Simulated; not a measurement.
Basis-set extrapolation for CH₅AlSSi (PBE0-D4/def2-TZVP geometry, frozen core, the Gaussian-basis code of the program). Multiplicity 1, RHF reference.

```csv
,def2-TZVPP,def2-QZVPP
HF,-969.200148,-969.228631
MP2 correlation,-0.548290,-0.589986
CCSD(T) correlation,-0.626056,not run
```

Energies in hartree. Use E(X) = E(∞) + A·exp(−7.88·√X) for Hartree–Fock and E(X) = E(∞) + B·X^(−2.97) for correlation, with X = 3 and 4, and add CCSD(T) minus MP2 of the smaller set to the MP2 limit.

Problem. What is the CCSD(T) energy at the basis-set limit?

Solution. HF limit: -969.228631 + (-0.028483) × 0.13774 = -969.23255. MP2 limit: -0.589986 + (-0.041696) × 0.74074 = -0.62087. Higher-order term: -0.626056 − (-0.548290) = -0.07777. Total: -969.93119 hartree, 275.6 kJ/mol below CCSD(T)/def2-TZVPP.

Wall-clock times of runs on this molecule (9 atoms): PBE0-D4/def2-TZVPP single point, 8 s; PBE0-D4/def2-TZVP relaxation, 4 min. They ran on 2 threads of Intel Xeon Platinum 8259CL. The hosts were shared, so the times are rough. The program was a development build.
